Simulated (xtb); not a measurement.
xtb input:

```bash
xtb mol.xyz --gfn 2 --ohess tight --chrg 1 --uhf 1
```
mol.xyz:
```
2

In     0.52989338     0.18016201    -0.77495159
H     -0.51127956    -0.19932402     0.80670655
```

Problem. Predict the final energy.

Solution. -1.25316 Eh (GFN2-xTB).
